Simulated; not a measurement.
Es II, 98 electrons, occupied as [Rn] 5f10 6d1 7s1 (not the ground configuration). Method: scalar-relativistic Kohn-Sham, r2SCAN, spin-unpolarised, spherical densities, finite nucleus; meta-GGA in the generalised Kohn-Sham scheme; Fermi nuclear charge, rms radius 5.85 fm (estimated from 0.836 A^(1/3) + 0.57 fm); computed with a radial shooting solver on a logarithmic mesh with Libxc functionals.

Unscreened Slater integrals over Kohn-Sham orbitals (hartree).

\begin{tabular}{lr}
integral & value \\ \hline
F0(6d,6d) & 0.32857 \\
F2(6d,6d) & 0.16750 \\
F4(6d,6d) & 0.10901 \\
F0(6d,7s) & 0.28540 \\
G2(6d,7s) & 0.11514 \\
F0(6d,5f) & 0.42057 \\
F2(6d,5f) & 0.12077 \\
F4(6d,5f) & 0.061025 \\
G1(6d,5f) & 0.063626 \\
G3(6d,5f) & 0.047560 \\
G5(6d,5f) & 0.035758 \\
F0(6d,6p) & 0.39990 \\
F2(6d,6p) & 0.17541 \\
G1(6d,6p) & 0.18377 \\
G3(6d,6p) & 0.11392 \\
F0(7s,7s) & 0.26165 \\
F0(7s,5f) & 0.33204 \\
G3(7s,5f) & 0.017346 \\
F0(7s,6p) & 0.32085 \\
G1(7s,6p) & 0.032075 \\
F0(5f,5f) & 0.82788 \\
F2(5f,5f) & 0.40808 \\
F4(5f,5f) & 0.26581 \\
F6(5f,5f) & 0.19499 \\
F0(5f,6p) & 0.64299 \\
F2(5f,6p) & 0.27794 \\
G2(5f,6p) & 0.17753 \\
G4(5f,6p) & 0.13128 \\
F0(6p,6p) & 0.56474 \\
F2(6p,6p) & 0.30802 \\
\end{tabular}

Derived for the open shells (J is the average intra-shell exchange parameter used in DFT+U). 5f: F4/F2 = 0.651, F6/F2 = 0.478, J = (286 F2 + 195 F4 + 250 F6)/6435 = 0.03377 hartree. 6d: Racah B = F2/49 - 5 F4/441 = 0.002182 hartree, C = 35 F4/441 = 0.008651 hartree, C/B = 3.96, F4/F2 = 0.651, J = (F2 + F4)/14 = 0.01975 hartree.

Cost: the run behind this took 0.19 s of wall time on one thread (processor not recorded).
